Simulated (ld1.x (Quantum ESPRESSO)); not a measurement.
Transferability test, TM potential for radium (Ra)

```json
{
  "Element": "radium (Ra)",
  "Generator": "ld1.x (Quantum ESPRESSO) 7.5",
  "Type": "norm-conserving Troullier–Martins (Kleinman–Bylander form)",
  "Functional": "LDA (PZ)",
  "Relativity": "scalar-relativistic",
  "Frozen core": "[Xe] 4f14 5d10",
  "Valence charge": "10",
  "Reference configuration": "6s2 6p6 6d0 7s1.75 7p0.25",
  "Partial waves": "6s (bound): rc 2.25 bohr; 6p (bound): rc 3.00 bohr; 6d (bound, empty): rc 4.20 bohr",
  "Local potential": "all-electron potential smoothed inside 4.05 bohr (lloc = -1)",
  "Core correction": "Bessel-smoothed model core inside 1.45 bohr"
}
```

Occupied shells without a wave of their own: 7p, 7s. They enter only through the test configuration that unscreens the potential, and ld1.x also counts them in the model core charge.

Energies are relative to the spin-unpolarised reference configuration 6s2 6p6 6d0 7s1.75 7p0.25; without spin polarisation the order of configurations can differ from experiment. Spin-polarised rows fill each open shell by Hund’s rule, majority spin first.

ld1.x takes every shell without a wave as core, so the model core holds the 7p, 7s electrons as well and exchange and correlation see them twice. This cancels in the reference configuration, but the file is broken for other ones, and its errors say nothing about a proper core correction.

```tsv
valence configuration	charge	ΔE all-electron (eV)	error AE − PS (meV)
6s2 6p6 6d0 7s2 7p0	0	-0.595	-35
6s2 6p6 6d0 7s1 7p0	+1	5.051	+61
6s2 6p6 6d0 7s0 7p0	+2	15.407	-118
6s2 6p6 6d0 7s1 7p1	0	1.850	+78
6s2 6p5 6d0 7s2 7p0	+1	20.370	-30
6s1 6p6 6d0 7s2 7p0	+1	39.620	+22
6s2 6p6 6d0 7s0 7p2	0	4.482	+134
6s2 6p6 6d0 7s1.75 7p0.25 (spin-polarised)	0	-0.018	-5.0
6s2 6p6 6d0 7s1 7p0 (spin-polarised)	+1	4.914	+7.9
```

Levels in the configuration 6s2 6p6 6d0 7s1 7p0:

```
level  all-electron (eV)  pseudo (eV)
   6s            -40.929      -40.927
   6p            -22.375      -22.367
   7s             -7.960       -7.944
```

The calculation behind this took 3.3 s of wall time on one thread (processor not recorded).
